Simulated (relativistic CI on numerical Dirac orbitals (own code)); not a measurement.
## Line list: Electric-dipole lines, Bh52+

Method of calculation: Dirac-Coulomb-Breit CI, orbitals from a KLI potential per configuration, model QED, unscaled Slater integrals (own radial code, finite nucleus).

CI space (outside the closed core [Ar] 3d10): 4s2 4p6 4d10 4f9, 4s2 4p6 4d9 4f10, 4s2 4p6 4d8 4f11, 4s2 4p6 4d10 4f8 5s, 4s2 4p5 4d10 4f10, 4s2 4p6 4d10 4f7 5s2, 4s2 4p6 4d10 4f8 5p, 4s2 4p6 4d10 4f8 5d, 4s 4p6 4d10 4f10, 4p6 4d10 4f11, 4s 4p5 4d10 4f11, 4p6 4d10 4f9 5s2. Levels of other configurations are missing.

| λ vac (nm) | Lower | Upper | A (s⁻¹) | E lower (10³ cm⁻¹) | E upper (10³ cm⁻¹) |
| --- | --- | --- | --- | --- | --- |
| 2.4986 | 4s2 4p6 4d10 4f9 4F°_9/2 [2] | 4s2 4p6 4d9 4f10 2F_7/2 [319] | 1.22e+12 | 38.3 | 4040.6 |
| 2.5095 | 4s2 4p6 4d10 4f9 4I°_15/2 [1] | 4s2 4p6 4d9 4f10 2I_13/2 [290] | 4.28e+11 | 0.0 | 3984.9 |
| 2.5157 | 4s2 4p6 4d10 4f9 4I°_15/2 [1] | 4s2 4p6 4d9 4f10 4H_13/2 [286] | 7.02e+12 | 0.0 | 3975.1 |
| 2.5195 | 4s2 4p6 4d10 4f9 4G°_11/2 [3] | 4s2 4p6 4d9 4f10 4F_9/2 [309] | 5.23e+12 | 54.9 | 4023.9 |
| 2.5281 | 4s2 4p6 4d10 4f9 2D°_5/2 [5] | 4s2 4p6 4d9 4f10 2F_5/2 [345] | 1.74e+12 | 122.8 | 4078.2 |
| 2.5431 | 4s2 4p6 4d10 4f9 2F°_7/2 [6] | 4s2 4p6 4d9 4f10 2F_5/2 [345] | 2.63e+12 | 146.0 | 4078.2 |
| 2.5431 | 4s2 4p6 4d10 4f9 4F°_9/2 [2] | 4s2 4p6 4d9 4f10 2F_7/2 [283] | 1.78e+12 | 38.3 | 3970.5 |
| 2.5437 | 4s2 4p6 4d10 4f9 2F°_7/2 [6] | 4s2 4p6 4d9 4f10 4D_5/2 [343] | 1.34e+12 | 146.0 | 4077.3 |
| 2.5498 | 4s2 4p6 4d10 4f9 4F°_9/2 [2] | 4s2 4p6 4d9 4f10 2F_7/2 [279] | 3.26e+12 | 38.3 | 3960.2 |
| 2.5617 | 4s2 4p6 4d10 4f9 2P°_3/2 [4] | 4s2 4p6 4d9 4f10 4D_1/2 [285] | 4.65e+12 | 70.9 | 3974.5 |
| 2.5677 | 4s2 4p6 4d10 4f9 2F°_7/2 [6] | 4s2 4p6 4d9 4f10 2F_7/2 [319] | 3.40e+12 | 146.0 | 4040.6 |
| 2.5709 | 4s2 4p6 4d10 4f9 2D°_5/2 [5] | 4s2 4p6 4d9 4f10 2D_5/2 [302] | 2.38e+12 | 122.8 | 4012.4 |
| 2.5714 | 4s2 4p6 4d10 4f9 4G°_11/2 [3] | 4s2 4p6 4d9 4f10 4G_11/2 [269] | 4.92e+11 | 54.9 | 3943.9 |
| 2.5734 | 4s2 4p6 4d10 4f9 4I°_15/2 [1] | 4s2 4p6 4d9 4f10 4I_15/2 [242] | 1.85e+12 | 0.0 | 3885.9 |
| 2.5777 | 4s2 4p6 4d10 4f9 6H°_13/2 [7] | 4s2 4p6 4d9 4f10 4H_11/2 [359] | 1.08e+12 | 224.4 | 4103.9 |
| 2.5789 | 4s2 4p6 4d10 4f9 2D°_5/2 [5] | 4s2 4p6 4d9 4f10 2P_3/2 [297] | 2.00e+12 | 122.8 | 4000.3 |
| 2.5815 | 4s2 4p6 4d10 4f9 4F°_9/2 [2] | 4s2 4p6 4d9 4f10 4G_11/2 [255] | 4.29e+11 | 38.3 | 3912.1 |
| 2.5830 | 4s2 4p6 4d10 4f9 4I°_15/2 [1] | 4s2 4p6 4d9 4f10 6H_15/2 [239] | 8.05e+11 | 0.0 | 3871.4 |
| 2.5864 | 4s2 4p6 4d10 4f9 2F°_7/2 [6] | 4s2 4p6 4d9 4f10 2D_5/2 [302] | 1.54e+12 | 146.0 | 4012.4 |
| 2.5864 | 4s2 4p6 4d10 4f9 4G°_11/2 [3] | 4s2 4p6 4d9 4f10 4G_11/2 [257] | 1.27e+12 | 54.9 | 3921.2 |
| 2.5908 | 4s2 4p6 4d10 4f9 4I°_15/2 [1] | 4s2 4p6 4d9 4f10 6I_15/2 [231] | 2.54e+12 | 0.0 | 3859.8 |
| 2.5926 | 4s2 4p6 4d10 4f9 4G°_11/2 [3] | 4s2 4p6 4d9 4f10 4G_11/2 [255] | 2.19e+12 | 54.9 | 3912.1 |
| 2.5956 | 4s2 4p6 4d10 4f9 6F°_9/2 [11] | 4s2 4p6 4d9 4f10 4G_9/2 [363] | 1.41e+12 | 262.2 | 4114.9 |
| 2.6017 | 4s2 4p6 4d10 4f9 4F°_9/2 [2] | 4s2 4p6 4d9 4f10 4G_9/2 [241] | 5.80e+11 | 38.3 | 3881.9 |
| 2.6027 | 4s2 4p6 4d10 4f9 2P°_3/2 [4] | 4s2 4p6 4d9 4f10 2D_3/2 [256] | 2.06e+12 | 70.9 | 3913.0 |
| 2.6102 | 4s2 4p6 4d10 4f9 4F°_9/2 [2] | 4s2 4p6 4d9 4f10 4G_9/2 [238] | 2.40e+12 | 38.3 | 3869.5 |
| 2.6156 | 4s2 4p6 4d10 4f9 2P°_3/2 [4] | 4s2 4p6 4d9 4f10 2D_5/2 [245] | 3.35e+12 | 70.9 | 3894.0 |
| 2.6198 | 4s2 4p6 4d10 4f9 6F°_11/2 [9] | 4s2 4p6 4d9 4f10 4G_11/2 [338] | 2.95e+12 | 252.4 | 4069.4 |
| 2.6269 | 4s2 4p6 4d10 4f9 4M°_21/2 [14] | 4s2 4p6 4d9 4f10 4M_21/2 [348] | 3.93e+12 | 278.9 | 4085.6 |
| 2.6288 | 4s2 4p6 4d10 4f9 6H°_13/2 [7] | 4s2 4p6 4d9 4f10 6H_13/2 [312] | 2.57e+12 | 224.4 | 4028.5 |
| 2.6418 | 4s2 4p6 4d10 4f9 6H°_15/2 [8] | 4s2 4p6 4d9 4f10 4I_15/2 [307] | 2.08e+12 | 235.4 | 4020.7 |
| 2.6426 | 4s2 4p6 4d10 4f9 6H°_15/2 [8] | 4s2 4p6 4d9 4f10 4K_17/2 [306] | 3.63e+11 | 235.4 | 4019.5 |
| 2.6457 | 4s2 4p6 4d10 4f9 4G°_11/2 [3] | 4s2 4p6 4d9 4f10 4H_13/2 [226] | 1.06e+12 | 54.9 | 3834.6 |
| 2.6556 | 4s2 4p6 4d10 4f9 2F°_7/2 [6] | 4s2 4p6 4d9 4f10 2G_9/2 [254] | 1.36e+12 | 146.0 | 3911.6 |
| 2.6606 | 4s2 4p6 4d10 4f9 2D°_5/2 [5] | 4s2 4p6 4d9 4f10 2F_7/2 [240] | 1.32e+12 | 122.8 | 3881.3 |
| 2.6627 | 4s2 4p6 4d10 4f9 4F°_9/2 [2] | 4s2 4p6 4d9 4f10 2G_9/2 [220] | 4.12e+11 | 38.3 | 3793.8 |
| 2.6663 | 4s2 4p6 4d10 4f9 4L°_19/2 [15] | 4s2 4p6 4d9 4f10 4L_19/2 [315] | 1.56e+12 | 281.1 | 4031.6 |
| 2.6678 | 4s2 4p6 4d10 4f9 4K°_17/2 [12] | 4s2 4p6 4d9 4f10 4K_17/2 [306] | 1.71e+12 | 271.0 | 4019.5 |
| 2.6680 | 4s2 4p6 4d10 4f9 4F°_9/2 [2] | 4s2 4p6 4d9 4f10 4G_11/2 [219] | 1.15e+12 | 38.3 | 3786.4 |
| 2.6799 | 4s2 4p6 4d10 4f9 4G°_11/2 [3] | 4s2 4p6 4d9 4f10 4G_11/2 [219] | 6.42e+11 | 54.9 | 3786.4 |
| 2.6887 | 4s2 4p6 4d10 4f9 4F°_9/2 [2] | 4s2 4p6 4d9 4f10 4G_11/2 [216] | 6.34e+11 | 38.3 | 3757.6 |
| 2.7200 | 4s2 4p6 4d10 4f9 4M°_21/2 [14] | 4s2 4p6 4d9 4f10 4N_23/2 [276] | 3.75e+11 | 278.9 | 3955.4 |
| 2.7237 | 4s2 4p6 4d10 4f9 4G°_11/2 [3] | 4s2 4p6 4d9 4f10 4H_13/2 [214] | 3.44e+11 | 54.9 | 3726.3 |
| 2.7443 | 4s2 4p6 4d10 4f9 4I°_15/2 [1] | 4s2 4p6 4d9 4f10 4K_17/2 [205] | 1.09e+12 | 0.0 | 3644.0 |
| 2.7545 | 4s2 4p6 4d10 4f9 4L°_19/2 [15] | 4s2 4p6 4d9 4f10 4M_21/2 [253] | 4.55e+11 | 281.1 | 3911.6 |

Terms are leading LS components. Brackets give the number of a level in order of energy, since labels repeat. The list gives strong lines, with weight on those to low levels, without lines whose two gauges differ by over a factor of 2.5, among the lowest 400 of 9660 levels, so that lines to higher ones, which can be the strongest, are missing. Levels whose partners in the same complex of configurations lie outside the list can be far off, and so can their lines. Rates are taken at the computed energies, electric ones in the length gauge.

At this charge energies of transitions that change n are usually good to better than 1 %, and those within a shell (Δn = 0) to a few per cent.

LS names give the leading component of a level, which can be under half, so a name can repeat, a term be missing and a line seem to break the LS rules.

The calculation behind this took 9 s on one thread (processor not recorded).
